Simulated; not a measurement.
Coupled-cluster diagnostics for Ge₃C₂.

Geometry of the singlet (PBE-D4/def2-SVP):

| atom | x (Å) | y (Å) | z (Å) |
| --- | --- | --- | --- |
| Ge1 | 2.000 | -1.094 | -0.748 |
| Ge2 | -2.095 | 1.066 | 0.723 |
| Ge3 | 0.843 | 0.822 | 0.656 |
| C4 | -0.939 | -0.086 | -0.103 |
| C5 | 0.191 | -0.708 | -0.529 |

Correlated methods freeze 29 core orbitals; core or outer-core shells of Ge are correlated, in sets that lack core-valence functions. The structure comes from a short search, and lower isomers may exist.

(1) Estimate the CCSD(T) correlation energy, the shares of MP2 and (T), T1 and the reference's ⟨S²⟩ for: charge 0, singlet, own geometry in def2-TZVPP; and the rough time on 4 threads of Intel Xeon on a shared host.

## Answers

(1) 
```csv
state,basis,correlation (eV),MP2 share (%),(T) share (%),T1,⟨S²⟩ (pure),wall time,remarks
"charge 0, singlet, own geometry",def2-TZVPP,-28.630,96.8,6.2,0.015,0.00 (0.00),2 min,restricted SCF unstable
```
Customary marks for T1 are 0.02 (closed shells), 0.045 (open shells) and about 0.05 (3d metals). T1 stays under 0.02 throughout.
